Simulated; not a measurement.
Task: Successive ionisation energies (eV) of one element, from differences of total energies of ions in their ground configurations, starting at charge 66: 7545.3, 7710.5, 8467.2, 8613.3, 8757.3, 8943.5, 9092.5, 9239.2, 10154.0, 10315.5, 22545, 22940, 23328, 23851, 24257, 24654, 27546, 27954, 111200, 112937. Calculated with a radial shooting solver on a logarithmic mesh with Libxc functionals: scalar-relativistic Kohn-Sham, LDA (Slater exchange, VWN5 correlation), spin-polarised, spherical densities, finite nucleus; open shells are filled with parallel spins first (spin-orbit coupling, left out, can overturn this in heavy ions); Fermi nuclear charge, rms radius 5.6915 fm. Which element is it?

Result: Radon (Z = 86). The first species listed is Rn66+ in [Ar] 3d2, the last Rn85+ in 1s1.

Time and hardware: 20 timed runs behind this took 0.03 to 0.14 s of wall time each (median 0.09 s), on one thread (processor not recorded).
